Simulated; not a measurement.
Ionisation ladder of rhodium, from Rh IV to Rh XIV. Each ion is in the ground configuration listed by NIST, and IE = E(next ion) - E(this ion). All-electron calculation, Dirac Kohn-Sham, PBEsol, spin-unpolarised, spherical densities, point nucleus; open shells are shared between the two j in proportion to 2j + 1. Program: a radial shooting solver on a logarithmic mesh with Libxc functionals.

Rh IV: configuration [Kr] 4d6; E (hartree) -4780.45123; IE, Delta-SCF (eV) 46.919; -e(HOMO) (eV) 39.289; HOMO 4d5/2; <r> HOMO (bohr) 1.37; IE, NIST (eV) 42; kind theory; error (eV) +4.919
Rh V: configuration [Kr] 4d5; E (hartree) -4778.72699; IE, Delta-SCF (eV) 62.563; -e(HOMO) (eV) 54.337; HOMO 4d5/2; <r> HOMO (bohr) 1.31; IE, NIST (eV) 63; kind theory; error (eV) -0.437
Rh VI: configuration [Kr] 4d4; E (hartree) -4776.42784; IE, Delta-SCF (eV) 79.269; -e(HOMO) (eV) 70.514; HOMO 4d5/2; <r> HOMO (bohr) 1.26; IE, NIST (eV) 80; kind theory; error (eV) -0.731
Rh VII: configuration [Kr] 4d3; E (hartree) -4773.51474; IE, Delta-SCF (eV) 96.932; -e(HOMO) (eV) 87.693; HOMO 4d5/2; <r> HOMO (bohr) 1.21; IE, NIST (eV) 97; kind theory; error (eV) -0.068
Rh VIII: configuration [Kr] 4d2; E (hartree) -4769.95257; IE, Delta-SCF (eV) 115.47; -e(HOMO) (eV) 105.78; HOMO 4d5/2; <r> HOMO (bohr) 1.17; IE, NIST (eV) 115; kind theory; error (eV) +0.4
Rh IX: configuration [Kr] 4d1; E (hartree) -4765.70911; IE, Delta-SCF (eV) 134.82; -e(HOMO) (eV) 124.72; HOMO 4d5/2; <r> HOMO (bohr) 1.14; IE, NIST (eV) 135; kind theory; error (eV) -0.2
Rh X: configuration [Kr]; E (hartree) -4760.75443; IE, Delta-SCF (eV) 209.36; -e(HOMO) (eV) 196.44; HOMO 4p3/2; <r> HOMO (bohr) 0.987; IE, NIST (eV) 207.51; kind semi-emp.; error (eV) +1.8
Rh XI: configuration [Ar] 3d10 4s2 4p5; E (hartree) -4753.06075; IE, Delta-SCF (eV) 232.28; -e(HOMO) (eV) 219.04; HOMO 4p3/2; <r> HOMO (bohr) 0.970; IE, NIST (eV) 228; kind theory; error (eV) +4.3
Rh XII: configuration [Ar] 3d10 4s2 4p4; E (hartree) -4744.52461; IE, Delta-SCF (eV) 255.69; -e(HOMO) (eV) 242.14; HOMO 4p3/2; <r> HOMO (bohr) 0.954; IE, NIST (eV) 252; kind theory; error (eV) +3.6
Rh XIII: configuration [Ar] 3d10 4s2 4p3; E (hartree) -4735.12831; IE, Delta-SCF (eV) 279.52; -e(HOMO) (eV) 265.70; HOMO 4p3/2; <r> HOMO (bohr) 0.939; IE, NIST (eV) 277; kind theory; error (eV) +2.5
Rh XIV: configuration [Ar] 3d10 4s2 4p2; E (hartree) -4724.85602; IE, Delta-SCF (eV) 303.72; -e(HOMO) (eV) 289.65; HOMO 4p3/2; <r> HOMO (bohr) 0.924; IE, NIST (eV) 306; kind theory; error (eV) -2.3

Reference values: NIST Atomic Spectra Database (exp. = measured, semi-emp. = semi-empirical, theory = theoretical value adopted there). The ionisation energy per charge of the ion left behind rises most, in proportion, at Rh X ([Kr]), from 14.980 to 20.936 eV. Spin polarisation and multiplet splitting are left out, so open shells lie too high by an amount that depends on their filling. Sharing an open shell by 2j + 1 raises it above the true ground level by a part of the spin-orbit splitting, which enters the differences from NIST.

Beside tabulated values, note that spin-unpolarised runs miss the spin-polarisation part of the exchange energy of open shells.

Time and hardware: 12 timed runs behind this needed 0.13 to 5.3 s of wall time each (median 0.15 s), on one thread (processor not recorded).
